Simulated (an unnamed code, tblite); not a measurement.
Removing an electron: Ag(CO)(SH) (CHAgOS). Total charge 0; singlet. Geometry: B3LYP-D4/def2-TZVP. The unnamed code, gas phase; energy differences of separate SCF runs; the oxidised species was run as a doublet alone.

```xyz
5

Ag    0.0125   -0.2509    0.0664
C     0.0242    0.8751    1.7622
O     0.0299    1.5096    2.6904
S     0.0023   -1.5821   -1.8284
H    -0.0688   -0.5518   -2.6906
```

In the def2 sets Ag takes a core potential; there is no spin–orbit coupling. The xTB rows come from tblite.

Question: Estimate orbital energies and vertical ionisation energies at: GFN1-xTB; GFN2-xTB; PBE-D4/def2-TZVP; r2SCAN-D4/def2-TZVP; PBE0-D4/def2-TZVP.

Answer: 
```json
{"level": "GFN1-xTB", "−HOMO (eV)": "10.24", "vertical IE (eV)": "13.88", "−LUMO (eV)": "8.56", "HOMO–LUMO gap (eV)": "1.67"}
{"level": "GFN2-xTB", "−HOMO (eV)": "10.14", "vertical IE (eV)": "13.38", "−LUMO (eV)": "8.89", "HOMO–LUMO gap (eV)": "1.25"}
{"level": "PBE-D4/def2-TZVP", "−HOMO (eV)": "5.34", "vertical IE (eV)": "8.49", "−LUMO (eV)": "3.38", "HOMO–LUMO gap (eV)": "1.95"}
{"level": "r2SCAN-D4/def2-TZVP", "−HOMO (eV)": "5.51", "vertical IE (eV)": "8.43", "−LUMO (eV)": "3.25", "HOMO–LUMO gap (eV)": "2.26"}
{"level": "PBE0-D4/def2-TZVP", "−HOMO (eV)": "6.25", "vertical IE (eV)": "8.35", "−LUMO (eV)": "2.49", "HOMO–LUMO gap (eV)": "3.76"}
```

Relaxing the oxidised species (B3LYP-D4/def2-TZVP) changes its energy by 0.01 eV at PBE-D4/def2-TZVP, so the adiabatic ionisation energy to this nearest minimum is 8.50 eV. At PBE0-D4/def2-TZVP it is 8.31 eV.   Raw xTB energy differences between charge states are shifted by several eV; the methods need an empirical correction for them.

Wall time of the runs with 5 atoms in the input: PBE-D4/def2-TZVP single point in the unnamed code (3 runs), 0.75 to 1.6 s each on 4 threads; PBE0-D4/def2-TZVP single point in the unnamed code (2 runs), 2.3 to 2.4 s each on 4 threads; r2SCAN-D4/def2-TZVP single point in the unnamed code (2 runs), 2.2 to 4 s each on 4 threads. They ran on Arm Neoverse V2. The times give a sense of scale, and aren't a controlled comparison. The hosts were shared with other jobs. The unnamed code was a development build.
